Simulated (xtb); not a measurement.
Here is a job for xtb.
```
$ xtb mol.xyz --gfn 1 --chrg 1 --vipea --json

# file mol.xyz
4

Cl    -1.43456791    -0.16093157     0.09373424
C     -0.00371630     0.60436866    -0.03275166
Cl     1.43649532    -0.15251592    -0.07674804
H     -0.01046814     1.70239539    -0.09225541
```

Problem. Predict the vertical electron affinity (with the method's empirical shift) from GFN1-xTB (xtb).

Solution. 7.71 eV

Problem. Give the vertical ionisation energy (with the method's empirical shift) at the level GFN1-xTB.

Solution. 17.50 eV
